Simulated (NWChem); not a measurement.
```json
[
 {"": "A", "SMILES": "[OH][BiH][OH]", "formula": "BiH3O2", "geometry optimised at": "PBE-D3(BJ)/def2-SVP"},
 {"": "B", "SMILES": "[F][Sn]([F])([Cl])[Cl]", "formula": "SnCl2F2", "geometry optimised at": "PBE-D3(BJ)/def2-SVP"},
 {"": "C", "SMILES": "[F][Bi]([Br])[Br]", "formula": "BiBr2F", "geometry optimised at": "PBE-D3(BJ)/def2-SVP"},
 {"": "D", "SMILES": "[NH2][Hf]([F])=[S]", "formula": "HfNH2SF", "geometry optimised at": "PBE0/def2-SVP"}
]
```

Problem. Rank by dipole moment, lowest first, as NWChem gives it at BHandHLYP/def2-SVP; def2 core potentials past Kr. Flexible species stand in one conformer each, which need not be the lowest.

Solution. B (1.63 D), A (2.68 D), C (4.41 D), D (6.08 D)
